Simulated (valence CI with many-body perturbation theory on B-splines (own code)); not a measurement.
Results of a calculation; reference values are marked as such.
# Hs³⁶⁺ in three bases

Method: configuration interaction combined with many-body perturbation theory (CI+MBPT): four valence electrons over a frozen Dirac-Fock core [Xe] 4f14, a basis of 7 s, 7 p, 8 d, 6 f, 4 g, 1 h functions for each j, with the one-electron correlation potential Σ1 (screened to all orders), the two-electron term Σ2, the three-electron term Σ3, Breit, model QED; selected single and double excitations, second order for the rest, scaled by the run's own slope (own B-spline code, finite nucleus).

No measured spectrum was set against this ion. As an estimate, large intervals hold to a few tenths of a per cent, small ones and those within an open d or f shell to about a per cent. Only levels of the ground parity were solved; by the run's estimate the other parity begins above the list, which can be wrong where configurations are misplaced.

The reference run has the lowest level (5d3/2^4) J=0 and an ionisation energy of 1255.13 eV. Its largest variational space holds 17825 state functions.

Levels are named by their leading jj configuration (3d3/2^4 stands for four electrons in 3d with j = 3/2), which in mixed levels can hold well under half, so a name can repeat and another be missing. Letters in brackets count levels of one name in rising energy.

Changed runs:
A. basis 6 s, 6 p, 5 d, 5 f, 1 g
B. basis 5 s, 5 p, 4 d, 4 f

Excitation energies of the reference run in cm⁻¹, and shifts in cm⁻¹:

```csv
Level,Reference,A,B
(5d3/2^3 5d5/2) J=1,232960,-263,-562
(5d3/2^3 5d5/2) J=4,265142,-50,+408
(5d3/2^3 5d5/2) J=2,271533,-120,+536
(5d3/2^3 5d5/2) J=3,278861,-86,+690
(5d3/2^2 5d5/2^2) J=2 [a],487274,-337,-335
(5d3/2^2 5d5/2^2) J=0 [a],488265,-306,-680
(5d3/2^2 5d5/2^2) J=4 [a],497669,-280,-189
(5d3/2^2 5d5/2^2) J=3 [a],500105,-326,-140
(5d3/2^2 5d5/2^2) J=5,511775,-190,+369
(5d3/2^2 5d5/2^2) J=6,521475,-109,+698
(5d3/2^2 5d5/2^2) J=1,521803,-196,+561
(5d3/2^2 5d5/2^2) J=3 [b],528886,-135,+877
Ionisation energy (eV),1255.13,-0.07,-0.16
```

Cost: 3 timed runs behind this needed 62 to 92 s of wall time each, on one thread of AMD EPYC 7R43 (Zen 3). The hosts were shared with other jobs, which can slow a run.
